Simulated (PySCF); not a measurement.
Compound: C4H5BrO.
SMILES: `BrC1=COCC1`

The closed-shell SCF was solved with PySCF and density fitting under several settings on one GFN2-xTB geometry (grid level 2 and gas phase unless stated).

| settings | basis functions | SCF cycles | E (Eh) | HOMO (eV) | LUMO (eV) | dipole (D) |
| --- | --- | --- | --- | --- | --- | --- |
| PBE0/pcSseg-1 | 151 | 12 | -2803.9122 | -6.19 | 0.44 | 1.55 |
| PBE0/def2-SVPD | 184 | 11 | -2803.7527 | -6.25 | 0.02 | 1.59 |
| HF/pcSseg-1, IEF-PCM dichloromethane | 151 | 11 | -2801.2882 | -8.84 | 4.36 | 1.95 |

Question: Estimate the rows for these settings: (1) WP04/pcSseg-0, start guess vsap; (2) PBE0/def2-TZVP, start guess huckel.

Answer: 
```tsv
settings	basis functions	SCF cycles	E (Eh)	HOMO (eV)	LUMO (eV)	dipole (D)
WP04/pcSseg-0, start guess vsap	80	13	-2819.4139	-7.46	-1.69	1.56
PBE0/def2-TZVP, start guess huckel	233	17	-2804.3021	-6.17	0.35	1.57
```

Question: Over all rows, what range does the HOMO–LUMO gap span?

Answer: From 5.77 eV (WP04/pcSseg-0, start guess vsap) to 13.20 eV (HF/pcSseg-1, IEF-PCM dichloromethane). The functional of the narrowest has 12 % exact exchange, that of the widest 100 % exact exchange.

Question: And the dipole moment?

Answer: From 1.55 D (PBE0/pcSseg-1) to 1.95 D (HF/pcSseg-1, IEF-PCM dichloromethane); the largest is 1.26 times the smallest, and the median is 1.57 D.

Question: Compare two rows with the functional PBE0: PBE0/pcSseg-1 and PBE0/def2-SVPD. Which energy is lower, and by how much?

Answer: PBE0/pcSseg-1 (151 functions) lies 0.1595 Eh or 100 kcal/mol below PBE0/def2-SVPD (184 functions). The smaller set gives the lower energy; the two sets aren't nested, so the variational bound doesn't order them by size.

Whole jobs, the steps after the SCF included, on an Intel Xeon Platinum 8488C with one thread (shared host):

```csv
settings,work after the SCF,wall time,peak memory
PBE0/pcSseg-1,"shieldings, ring-centre shieldings, charges and field gradients, density and orbital grids written",20 s,0.76 GiB
PBE0/def2-SVPD,"6 singlets by full TDDFT, 2 Tamm–Dancoff triplets, polarisability, density and orbital grids written",24 s,0.76 GiB
"HF/pcSseg-1, IEF-PCM dichloromethane","shieldings, ring-centre shieldings, charges and field gradients",8.3 s,0.81 GiB
"WP04/pcSseg-0, start guess vsap","shieldings, ring-centre shieldings",6.9 s,0.49 GiB
"PBE0/def2-TZVP, start guess huckel","6 singlets by TDA, 2 Tamm–Dancoff triplets, polarisability",36 s,0.91 GiB
```

Cycle counts include a coarse-grid stage where the run had one. WP04 was designed for NMR shieldings or shifts; total energies of different functionals aren't comparable. Geometry: GFN2-xTB; no vibrations or thermal averaging.
